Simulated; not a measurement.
C₄H₁₃OSi₂, charge +1, triplet, geometry from GFN2-xTB of the parent state (a state made from the parent by changing its charge; the spin is typed, not shown lowest); B3LYP/pcseg-1.

The input:
Input:
```yaml
crystal:
  periodic: [false, false, false]
  atoms:
    - {symbol: C, position_ang: [1.95179505, -1.60399281, -0.93866634]}
    - {symbol: Si, position_ang: [1.51442239, 0.15189073, -0.57504749]}
    - {symbol: C, position_ang: [2.77705771, 0.95376545, 0.60630087]}
    - {symbol: O, position_ang: [0.06125965, 0.23208116, 0.15292714]}
    - {symbol: Si, position_ang: [-1.45231094, -0.18008438, 0.57029738]}
    - {symbol: C, position_ang: [-2.29249994, -1.08439327, -0.87387750]}
    - {symbol: C, position_ang: [-2.37307152, 1.42429876, 0.99636628]}
    - {symbol: H, position_ang: [2.91055347, -1.89504606, -1.32957054]}
    - {symbol: H, position_ang: [1.26628988, -2.41711128, -0.77606579]}
    - {symbol: H, position_ang: [1.38510064, 0.96160406, -1.79775266]}
    - {symbol: H, position_ang: [2.82944805, 0.42552878, 1.55366082]}
    - {symbol: H, position_ang: [2.51174679, 1.98527234, 0.81652142]}
    - {symbol: H, position_ang: [3.76835764, 0.94773245, 0.16497223]}
    - {symbol: H, position_ang: [-1.32610758, -1.06122922, 1.73958173]}
    - {symbol: H, position_ang: [-3.30683604, -1.37959823, -0.62444550]}
    - {symbol: H, position_ang: [-1.74558581, -1.98278103, -1.14425824]}
    - {symbol: H, position_ang: [-2.34046795, -0.45646569, -1.75952578]}
    - {symbol: H, position_ang: [-1.86404260, 1.97072778, 1.78445613]}
    - {symbol: H, position_ang: [-3.38220873, 1.21709517, 1.33859359]}
    - {symbol: H, position_ang: [-2.44557292, 2.08426380, 0.13617706]}
basis:
  gaussian:
    orbitals: pcseg-1.json
hamiltonian:
  xc: b3lyp
total_charge: 1
magnetization: {spin_polarized: true, initial_magnetization: 2}
```
The basis file holds pcseg-1 in the JSON format of the Basis Set Exchange.

Output, abridged:

```
Functional definition: B3LYP
1781 factors; integrals over basis functions are off by at most 1.2e-3 eV
mean field evaluation 1: about -22124.5153 eV, gradient 8.1e1 eV
mean field evaluation 2: about -22094.1059 eV, gradient 1.1e2 eV
mean field evaluation 4: about -22153.2625 eV, gradient 1.1e1 eV
mean field evaluation 8: about -22153.8598 eV, gradient 5.1e-1 eV
mean field evaluation 16: about -22154.1080 eV, gradient 1.2e-1 eV
mean field evaluation 32: about -22154.1107 eV, gradient 2.4e-4 eV
mean field -22154.11074633 eV, -814.1485533319 hartree, gradient 1.0e-5 eV, S^2 2.008037; 5 other end points of the search recorded, 0 dependent functions left out
reference -22154.11111407 eV, -814.1485668464 hartree; 37, 35 occupied and 134, 136 virtual orbitals, 1781 factors
Total energy: -22154.11111407 eV, -814.1485668464 hartree
```
